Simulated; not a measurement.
Basis-set series for CH$_{5}$AsO$_{2}$, SMILES `OC[AsH]O`. Charge 0, multiplicity 1. Geometry: relaxed with PBE0-D4/def2-TZVP. It is one conformer, not always the lowest.

Z-matrix (Å, degrees):
```
C
As 1 1.981
O 1 1.396 2 111.8
H 1 1.093 2 108.6 3 -120.2
H 1 1.099 2 107.0 3 123.3
O 2 1.817 1 92.1 3 -37.0
H 2 1.526 1 93.5 3 56.9
H 3 0.967 1 107.0 2 41.7
H 6 0.960 2 109.1 1 -125.4
```

```tsv
functional	basis	functions	energy (Eh)	HOMO (eV)	LUMO (eV)
PBE0-D4	def2-SVP	99	-2426.52428	-6.89	-0.29
PBE0-D4	def2-TZVPP	211	-2427.03857	-7.06	-0.61
ωB97M-V	def2-SVP	99	-2426.79836	-9.09	1.71
ωB97M-V	def2-TZVPP	211	-2427.31905	-9.26	1.24
```

**Question.** Give the rows for def2-QZVPP. (Estimate.)

**Answer.** The program gave:
| functional | basis | functions | energy (Eh) | HOMO (eV) | LUMO (eV) |
| --- | --- | --- | --- | --- | --- |
| PBE0-D4 | def2-QZVPP | 410 | -2427.09839 | -7.12 | -0.80 |
| ωB97M-V | def2-QZVPP | 410 | -2427.37753 | -9.33 | 0.89 |

Positive LUMOs are unbound and depend on the basis. Scalar relativity is left out up to krypton.

Wall-clock times of runs on this molecule (9 atoms): PBE0-D4/def2-SVP single point, 0.6 s; B97M-V/def2-TZVPP single point, 3.3 s; wB97M-V/def2-TZVPP single point, 4.5 s; PBE0-D4/def2-TZVP vibrational analysis, 54 s. They ran on 4 threads of Intel Xeon 6975P-C. The hosts were shared, so the times are rough. The program was a development build.
